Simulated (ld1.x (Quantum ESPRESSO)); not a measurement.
## At (Z = 85) TM: all-electron and pseudo phase curves

- Element: At
- Generator: ld1.x (Quantum ESPRESSO) 7.5
- Type: norm-conserving Troullier–Martins (Kleinman–Bylander form)
- Functional: LDA (PZ)
- Relativity: scalar-relativistic
- Frozen core: [Xe] 4f14 5d10
- Valence charge: 7
- Reference configuration: 6s2 6p4 (charge +1)
- Partial waves: 6s (bound): rc 1.80 bohr; 6p (bound): rc 2.10 bohr
- Local potential: all-electron potential smoothed inside 2.00 bohr (lloc = -1)
- Core correction: none

The phase is arctan(r·u′/u) with u = r·R(r), unwrapped; energies in Ry, scanned from -4 to 5 Ry. A pole is an energy at which the radial function vanishes at the test radius. The pseudo phase is shifted by a multiple of π to meet the all-electron one at the reference energy, and phase errors are pseudo minus all-electron; the curves can meet again beyond the range given. Levels narrower than the energy grid can be missing from the lists of poles.

| channel | radius (bohr) | reference energy (Ry) | poles, all-electron | poles, pseudo | unbroken range about the reference energy with phases within 0.05 rad | phase error 1 Ry above the reference energy (rad) |
| --- | --- | --- | --- | --- | --- | --- |
| s | 2.31 | -2.07 | -0.47 | -1.48, -0.34 | below -1.5 | -3.119 |
| p | 2.31 | -1.08 | 1.79 | 1.09, 3.70 | below 0.9 | -0.017 |

Note: ghost states, extra bound levels that the all-electron valence spectrum of the same l lacks: s at -19.7 eV, d at -15.0 eV. A true bound ghost makes a file unfit for plane-wave use.

Phases in the p channel:

```json
{"E (Ry)": "-4.00", "all-electron": "1.269", "pseudo": "1.264"}
{"E (Ry)": "-3.52", "all-electron": "1.229", "pseudo": "1.223"}
{"E (Ry)": "-3.04", "all-electron": "1.170", "pseudo": "1.163"}
{"E (Ry)": "-2.56", "all-electron": "1.074", "pseudo": "1.066"}
{"E (Ry)": "-2.08", "all-electron": "0.898", "pseudo": "0.889"}
{"E (Ry)": "-1.60", "all-electron": "0.506", "pseudo": "0.499"}
{"E (Ry)": "-1.12", "all-electron": "-0.300", "pseudo": "-0.300"}
{"E (Ry)": "-0.64", "all-electron": "-0.961", "pseudo": "-0.967"}
{"E (Ry)": "-0.16", "all-electron": "-1.248", "pseudo": "-1.263"}
{"E (Ry)": "0.32", "all-electron": "-1.388", "pseudo": "-1.415"}
{"E (Ry)": "0.80", "all-electron": "-1.471", "pseudo": "-1.516"}
{"E (Ry)": "1.28", "all-electron": "-1.526", "pseudo": "-1.612"}
{"E (Ry)": "1.76", "all-electron": "-1.568", "pseudo": "-1.812"}
{"E (Ry)": "2.24", "all-electron": "-1.603", "pseudo": "-4.098"}
{"E (Ry)": "2.72", "all-electron": "-1.634", "pseudo": "-4.574"}
{"E (Ry)": "3.20", "all-electron": "-1.663", "pseudo": "-4.663"}
{"E (Ry)": "3.68", "all-electron": "-1.694", "pseudo": "-4.710"}
{"E (Ry)": "4.16", "all-electron": "-1.727", "pseudo": "-4.745"}
{"E (Ry)": "4.64", "all-electron": "-1.768", "pseudo": "-4.774"}
```

The calculation behind this took 3.4 s (wall time) on one thread (processor not recorded).
